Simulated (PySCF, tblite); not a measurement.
Isomers of C5H9F3Si2, one GFN2-xTB conformer each. Single-point energies are computed at PBE0/pcSseg-1 (PySCF, gas phase, no added dispersion term), electronic only.

```tsv
SMILES	GFN2-xTB relative energy (kcal/mol)
CC#CC([SiH3])([SiH3])C(F)(F)F	0.0
C#C[SiH2][C@H]([SiH3])CC(F)(F)F	19.0
C[Si]1(C(F)=C(F)F)C[SiH2]C1	26.9
```

Conformers: `[CH:1]#[C:2][SiH2:3][C@H:4]([SiH3:5])[CH2:6][C:7]([F:8])([F:9])[F:10]` with C2–Si3–C4–Si5 67°, Si3–C4–C6–C7 -178°; `[CH3:1][Si:2]1([C:3]([F:4])=[C:5]([F:6])[F:7])[CH2:8][SiH2:9][CH2:10]1` with C1–Si2–C3–F4 0°.

Problem. What does PBE0/pcSseg-1 give for the same structures?

Solution. 
```
                         SMILES  PBE0/pcSseg-1 E (Eh)  PBE0/pcSseg-1 (kcal/mol)  GFN2-xTB (kcal/mol)  point group
    C[Si]1(C(F)=C(F)F)C[SiH2]C1           -1073.61554                       0.0                 26.9           Cs
C#C[SiH2][C@H]([SiH3])CC(F)(F)F           -1073.58463                      19.4                 19.0           C1
  CC#CC([SiH3])([SiH3])C(F)(F)F           -1073.57246                      27.0                  0.0            –
```

GFN2-xTB puts CC#CC([SiH3])([SiH3])C(F)(F)F lowest instead; measured from each level's own lowest isomer, the values differ by up to 27.0 kcal/mol (CC#CC([SiH3])([SiH3])C(F)(F)F: 0.0 against 27.0). As drawn, the lowest has a four-membered ring and a C=C bond outside aromatic rings, which the highest lacks; the highest has a C≡C bond, which the lowest lacks.

Problem. Which frontier levels, dipoles and rotational constants go with these structures?

Solution. 
```csv
SMILES,"HOMO (eV, PBE0/pcSseg-1)",LUMO (eV),dipole (D),"A, B, C (MHz)"
C[Si]1(C(F)=C(F)F)C[SiH2]C1,-7.34,-0.39,1.92,"1302, 742.6, 533.0"
C#C[SiH2][C@H]([SiH3])CC(F)(F)F,-8.37,-0.35,2.04,"1404, 562.1, 518.2"
CC#CC([SiH3])([SiH3])C(F)(F)F,-7.38,0.14,2.62,"1075, 736.7, 700.3"
```

Problem. What happens when harmonic zero-point energies from GFN2-xTB frequencies are added?

Solution. 
```csv
SMILES,ZPE (kcal/mol),electronic (kcal/mol),with ZPE (kcal/mol)
C[Si]1(C(F)=C(F)F)C[SiH2]C1,78.4,0.0,0.0
C#C[SiH2][C@H]([SiH3])CC(F)(F)F,73.8,19.4,14.9
CC#CC([SiH3])([SiH3])C(F)(F)F,72.0,27.0,20.7
```

The zero-point energies span 6.4 kcal/mol. The order is unchanged.

Wall-clock times with 19 atoms in the input, where recorded: PBE0/pcSseg-1 NMR shielding in PySCF (3 runs), 54 s to 2.5 min each. They ran on one thread of Arm Neoverse V1 or Intel Xeon at 2.5 GHz (where recorded). Some hosts were shared, so the times are rough.
